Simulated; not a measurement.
Isomers of CH8GaNSi, relaxed with PBE0-D4/def2-TZVP; electronic energies, one conformer each and not always the lowest. Functionals use def2-TZVPP; CBS adds triple-zeta CCSD(T) − MP2 to the MP2 limit of def2-TZVPP and def2-QZVPP.

Outer-core shells of Ga are correlated without core-valence functions. Scalar relativity is left out up to krypton. Spin–orbit coupling is left out.

Q: Order them by energy at frozen-core CCSD(T)/CBS, lowest first. (Best estimate.)
A. `C[SiH](N)[GaH2]`
B. `[SiH3]C[NH][GaH2]`
C. `CN[SiH2][GaH2]`
D. `C[N]([SiH3])[GaH2]`

A: A (0.0 kJ/mol), D (24.3 kJ/mol), C (81.5 kJ/mol), B (89.1 kJ/mol).

Q: How do r2SCAN-D4, MP2/CBS(def2), ωB97M-V, PBE-D4 place them (kJ/mol, against `C[SiH](N)[GaH2]`)? (An estimate is asked.)

A: The calculation gave: 
| isomer | r2SCAN-D4 | MP2/CBS(def2) | ωB97M-V | PBE-D4 |
| --- | --- | --- | --- | --- |
| `C[N]([SiH3])[GaH2]` | 32.9 | 20.9 | 31.0 | 38.5 |
| `CN[SiH2][GaH2]` | 82.6 | 86.2 | 81.2 | 78.2 |
| `[SiH3]C[NH][GaH2]` | 93.4 | 89.2 | 93.1 | 91.6 |

Wall-clock times of runs on species here: CCSD(T)/def2-TZVPP single point (4 runs), 4.3 s to 3.9 min each. They ran on 2 to 4 threads of various AMD EPYC and Arm Neoverse processors, plus one NVIDIA H100 GPU for one of the runs. Shared hosts and GPUs; development build.
